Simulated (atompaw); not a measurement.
## einsteinium (Es): one change to a PAW (atompaw) potential, before and after

atompaw 4.2.0.5 input, output lines left out:

```
Es 99
LDA-PW scalarrelativistic loggrid 2001 logderivrange -7 5 301
7 7 6 5 0 0
7 0 1
7 1 0
6 2 0
5 3 11
0 0 0
c
c
c
c
c
v
v
c
c
c
c
v
v
c
c
c
v
c
v
3
3.00 3.00 2.45 2.20
n
n
y
1.25
n
y
3.75
n
custom rrkj vanderbiltortho sinc
bessel
2.40
3.00
1.75
3.00
3.00
3.00
1.15
1.15
```

Change: all radii scaled by about 1.27 (s 3.06, p 2.22, d 3.82, f 1.46 bohr); local potential bessel scheme, radius 3.12 bohr; augmentation sinc compensation charge, radius 3.82 bohr; PAW radius 3.82 bohr; waves and projectors: custom rrkj vanderbiltortho; core correction smooth core density matched at 2.80 bohr.

Cutoffs: the cutoffs (Ry, on a coarse ladder) from which the occupation-weighted sum of valence levels, in a spherical-Bessel basis at the reference potential, stays within 10 and 1 mRy of its value at 400 Ry; they do not see the model core or the augmentation charge, which bear on the density cutoff.

Q: What does the change do?

A: The potential gets softer (160 Ry and 230 Ry → 90 Ry and 160 Ry); neither file shows a bound ghost. A larger radius leaves more room for a smooth pseudo-wave, so fewer plane waves are needed.

| quantity | base | changed |
| --- | --- | --- |
| cutoff, loose | 160 Ry | 90 Ry |
| cutoff, tight | 230 Ry | 160 Ry |
| loose cutoff by channel (10 mRy a level) | s 8 Ry, p 18 Ry, f 100 Ry | s 6 Ry, p 15 Ry, f 60 Ry |
| bound ghosts | none | none |
| lowest overlap eigenvalue by channel | s 0.45, p 0.50, d 0.30, f 1.00 | s 0.49, p 0.50, d 0.85, f 0.33 |

 The cutoffs see the waves, projectors and local potential, not the compensation charge or the core.

Run times: of two timed runs behind this, the shorter took 12 s of wall time and the longer 14 s, on one thread (processor not recorded).
